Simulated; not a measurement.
`C[C](=O)[GaH2]` + `PS` → `S[PH][GaH2]` + acetaldehyde at 298.15 K and 1 bar (ligand exchange at a Ga–C bond).

Isolated molecules relaxed with PBE0-D4/def2-TZVP; ΔE leaves out vibrations. CBS: MP2 limit from def2 TZ/QZ plus the TZ coupled-cluster correction, frozen cores. This one scheme is used for every species. For Ga outer-core shells are correlated without core-valence functions, which leaves a few kJ/mol of doubt a bond. Scalar relativity is left out up to krypton. One conformer a species, not always the lowest. Close contacts that the SMILES don't draw, and that count in the energies: Ga···S 2.53 Å in `S[PH][GaH2]`.

| species | CCSD(T)/CBS energy (Eh) | H − E (kJ/mol) | S (J/(mol·K)) |
| --- | --- | --- | --- |
| `C[C](=O)[GaH2]` | -2078.18620 | 173.5 | 335.6 |
| `PS` | -740.51379 | 83.7 | 266.5 |
| `S[PH][GaH2]` | -2665.06354 | 105.5 | 320.2 |
| `CC=O` | -153.66816 | 158.5 | 262.1 |

H − E and S are ideal-gas, rigid-rotor, harmonic terms from PBE0-D4/def2-TZVP, for one conformer and one mirror image of each species. 1 Eh = 2625.50 kJ/mol, R = 8.31446 J/(mol·K).

Question: By hand: ΔE, ΔH, ΔS and ΔG.

Answer: ΔE = (-2665.06354) + (-153.66816) − (-2078.18620) − (-740.51379) = -0.03171 Eh = -83.3 kJ/mol. Δ(H − E) = 105.5 + 158.5 − 173.5 − 83.7 = 6.8, so ΔH = -76.5 kJ/mol. ΔS = 320.2 + 262.1 − 335.6 − 266.5 = -19.8 J/(mol·K). ΔG = -76.5 − 298.15 × (-19.8)/1000 = -70.6 kJ/mol.

Question: By hand: the equilibrium constant, and the temperature at which ΔG would vanish if ΔH and ΔS stayed fixed.

Answer: log₁₀ K = −ΔG/(RT ln 10) = 12.4. ΔG = 0 at ΔH/ΔS = 3864 K, far beyond where these terms or the molecules hold.

ΔH outweighs TΔS. A doubt of 5 kJ/mol in ΔE shifts log₁₀ K by 0.9 here. Other conformers and mirror images would add mixing entropy, several J/(mol·K) or more a flexible species. These are equilibria of isolated gas molecules and say nothing of rates. Largest T1 diagnostic: 0.017 (customary marks: 0.02 for closed shells, 0.045 for open ones).

Wall times of runs on species here (5 to 9 atoms): PBE0-D4/def2-TZVP relaxation (4 runs), 6 s to 1.7 min each; PBE0-D4/def2-TZVP vibrational analysis (4 runs), 20 s to 2.6 min each. They ran on 2 to 4 threads of various AMD EPYC and Arm Neoverse processors. The hosts were shared, so the times are rough. The program was a development build.
